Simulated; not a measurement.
Results of a calculation; reference values are marked as such.
Neutral seaborgium, 106 electrons, occupied as [Rn] 5f14 6d4.75 7s1.25 (fractional occupations, a model configuration). Level of theory: scalar-relativistic Kohn-Sham, PBEsol, spin-unpolarised, spherical densities, finite nucleus; Fermi nuclear charge, rms radius 5.97 fm (estimated from 0.836 A^(1/3) + 0.57 fm) (a radial shooting solver on a logarithmic mesh with Libxc functionals).

X-ray form factor f0, the Fourier transform of the density (f0(0) = 106):

sin(theta)/lambda (1/angstrom)  f0 (electrons)
0.05                                   104.502
0.1                                    100.722
0.15                                    95.921
0.2                                     90.887
0.25                                    85.927
0.3                                     81.149
0.4                                     72.366
0.5                                     64.813
0.6                                     58.483
0.8                                     48.761
1                                       41.769
1.25                                    35.366
1.5                                     30.384
2                                       22.536

Cost: the run behind this took 0.21 s of wall time on one thread (processor not recorded).
